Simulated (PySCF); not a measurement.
(E)-1,2-dichloro-1,2-difluoroethene (C2Cl2F2), SMILES F/C(Cl)=C(/F)Cl. Heavy atoms are numbered as in [F:1]/[C:2]([Cl:3])=[C:4](/[F:5])[Cl:6].

The structure is a stationary point at B3LYP-D3(BJ)/def2-SVP.

These are PBE/def2-TZVP (PySCF) values and carry that method's errors.

ESP charges are fitted to the potential on shells at 1.4 to 2.0 van der Waals radii. Atomic charges (e), one atom of each kind:

```csv
atom,ESP fit,meta-Löwdin,IAO
F1,-0.09,-0.20,?
C2,0.07,0.18,?
Cl3,0.01,0.02,?
```

Q: Some entries are withheld; supply them. (Estimate from the structure and the level; the computed values follow.)

A: 
- F1, IAO: -0.21
- C2, IAO: 0.17
- Cl3, IAO: 0.05

Q: Give the Mayer and Wiberg (Löwdin basis) orders of the bonds. (Estimate from the structure and the level; the computed values follow.)

A: 
| bond | Mayer | Wiberg |
|---|---|---|
| F1–C2 | 1.14 | 1.82 |
| C2–Cl3 | 1.22 | 1.78 |
| C2–C4 | 1.67 | 1.93 |
| C4–F5 | 1.14 | 1.82 |
| C4–Cl6 | 1.22 | 1.78 |

Wiberg orders in the Löwdin basis depend strongly on the basis set and are inflated in def2-TZVP: C–F and C–Cl are single bonds, and only C2–C4 is double.
